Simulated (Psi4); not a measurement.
Interaction energy of C3H6O ··· O2S (SMILES CC(C)=O and O=S=O). Monomers: optimised at B3LYP-D3(BJ) (def2-TZVP), held rigid. Orientation: lowest of the rigid-body minima from ten starts at GFN2-xTB (searched outside a hard wall at short contacts). The monomers approach along the line of their centres of mass (distance R); nothing else relaxes. The shortest distances reach bonding range, where SAPT0 and rigid monomers are unreliable.

- PBE/def2-TZVP, counterpoise-corrected (Psi4)
- PBE-D3(BJ)/def2-TZVP, counterpoise-corrected (Psi4)
- SAPT0/jun-cc-pVDZ, frozen core (Psi4)

Interaction energies in kcal/mol; the last columns give the difference from SAPT0:

```
R / Å  PBE/def2-TZVP  PBE-D3(BJ)/def2-TZVP  SAPT0/jun-cc-pVDZ  PBE/def2-TZVP − SAPT0/jun-cc-pVDZ  PBE-D3(BJ)/def2-TZVP − SAPT0/jun-cc-pVDZ
-----  -------------  --------------------  -----------------  ---------------------------------  ----------------------------------------
2.95            6.54                  4.02              -1.07                               7.61                                      5.09
3.17           -0.71                 -3.04              -5.45                               4.74                                      2.41
3.35           -3.34                 -5.48              -7.20                               3.85                                      1.72
3.58           -4.43                 -6.28              -7.73                               3.30                                      1.46
3.90           -4.15                 -5.59              -6.84                               2.69                                      1.24
4.16           -3.48                 -4.63              -5.69                               2.21                                      1.06
4.69           -2.20                 -2.88              -3.64                               1.44                                      0.76
5.36           -1.20                 -1.53              -2.09                               0.89                                      0.55
6.36           -0.55                 -0.67              -1.02                               0.47                                      0.36
7.64           -0.26                 -0.30              -0.49                               0.23                                      0.19
```

PBE/def2-TZVP is furthest from SAPT0/jun-cc-pVDZ at 2.95 (7.61 kcal/mol, above); its mean absolute difference over the points is 2.74 kcal/mol.

PBE-D3(BJ)/def2-TZVP is furthest from SAPT0/jun-cc-pVDZ at 2.95 (5.09 kcal/mol, above); its mean absolute difference over the points is 1.48 kcal/mol.
